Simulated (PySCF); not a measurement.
Isomers of C7H15BO, from PBE0-D3(BJ)/def2-SVP geometry optimisation, gas phase (PySCF). One conformer each, no zero-point energy, no frequencies.

**Question.** Which is lowest in electronic energy at this level?
A. `[CH3:1][CH:2]([CH3:3])[O:4][C@H:5]1[BH:6][CH2:7][CH2:8][CH2:9]1` with C1–C2–O4–C5 157°, C2–O4–C5–B6 161°, O4–C5–B6–C7 148°, C5–B6–C7–C8 8°, B6–C7–C8–C9 -29°, C7–C8–C9–C5 40°: A = 3642, B = 822.5, C = 795.6 MHz, dipole 1.43 D
B. `[CH3:1][O:2][CH2:3][C@H:4]1[CH2:5][BH:6][CH2:7][CH2:8][CH2:9]1` with C1–O2–C3–C4 -75°, O2–C3–C4–C5 179°, C3–C4–C5–B6 164°, C4–C5–B6–C7 -19°, C5–B6–C7–C8 19°, B6–C7–C8–C9 -38°: A = 3285, B = 917.9, C = 795.4 MHz, dipole 0.85 D
C. `[BH2:1][O:2][C@@H:3]([CH3:4])[CH2:5][CH:6]1[CH2:7][CH2:8][CH2:9]1` with H–B1–O2–C3 1° and -179°, B1–O2–C3–C4 115°, O2–C3–C5–C6 176°, C3–C5–C6–C7 -168°, C5–C6–C7–C8 142°, C6–C7–C8–C9 -20°, C7–C8–C9–C6 19°, C5–C6–C9–C8 -142°: A = 3492, B = 768.0, C = 738.8 MHz, dipole 2.04 D

**Answer.** C. That is `BO[C@@H](C)CC1CCC1`, 12.7 kcal/mol below the next.

```json
{"SMILES": "BO[C@@H](C)CC1CCC1", "mapped SMILES": "[BH2:1][O:2][C@@H:3]([CH3:4])[CH2:5][CH:6]1[CH2:7][CH2:8][CH2:9]1", "E (Eh)": "-375.15153", "relative (kcal/mol)": "0.0", "relative (kJ/mol)": "0.0", "dipole (D)": "2.04"}
{"SMILES": "COC[C@H]1CBCCC1", "mapped SMILES": "[CH3:1][O:2][CH2:3][C@H:4]1[CH2:5][BH:6][CH2:7][CH2:8][CH2:9]1", "E (Eh)": "-375.13127", "relative (kcal/mol)": "12.7", "relative (kJ/mol)": "53.2", "dipole (D)": "0.85"}
{"SMILES": "CC(C)O[C@H]1BCCC1", "mapped SMILES": "[CH3:1][CH:2]([CH3:3])[O:4][C@H:5]1[BH:6][CH2:7][CH2:8][CH2:9]1", "E (Eh)": "-375.12738", "relative (kcal/mol)": "15.2", "relative (kJ/mol)": "63.4", "dipole (D)": "1.43"}
```

As drawn, the lowest has a four-membered ring and a B–O bond, which the highest lacks.

Timing: 3 timed runs behind this (PBE0-D3(BJ)/def2-SVP geometry optimisation; inputs of 24 atoms) needed 4 to 8.9 min of wall time each, on one thread of Arm Neoverse N1 or Arm Neoverse V1 (where recorded). Some hosts were shared with other jobs.
